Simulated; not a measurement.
Reaction (formal hydrolysis of the Si–N bond): `CBO[SiH](N)F` + H₂O → `CBO[SiH](O)F` + NH₃

Gas-phase electronic energies from the program, PBE0-D4/def2-TZVP geometries. CCSD(T)/CBS is the MP2 limit (def2-TZVPP, def2-QZVPP) plus CCSD(T) − MP2 in def2-TZVPP, frozen cores. This one scheme is used for every species. Functionals use def2-TZVPP. B3LYP here is the variant with VWN-RPA as its local correlation; programs differ in this. One conformer a species, not always the lowest.

```tsv
level	ΔE (kJ/mol)
B3LYP-D4	-46.5
ωB97X-V	-46.4
MP2/def2-TZVPP	-46.7
CCSD/CBS(def2)	-45.4
```

(1) What does CCSD(T)/CBS give? (Estimate.)

Largest T1 diagnostic among the species: 0.012.

Results:

(1) The calculation gave: -44.9 kJ/mol. The listed levels differ from it by -1.6, -1.5, -1.8, -0.5 kJ/mol.

In def2-TZVPP, CCSD(T) changes the Hartree–Fock value by +6.2 kJ/mol (the triples alone add +0.5 kJ/mol) and MP2 changes it by +7.0 kJ/mol.

CCSD(T)/CBS has its own doubt, a few kJ/mol and more with outer-core shells, so smaller differences from it don't rank the levels.

Wall-clock times of runs on species here: PBE0-D4/def2-TZVP relaxation (4 runs), 0.8 to 44 s each. They ran on 2 to 4 threads of AMD EPYC 7R13 or AMD EPYC 9R45 (where recorded), plus one NVIDIA H100 GPU for one of the runs. Some shared hosts and GPUs; development build.
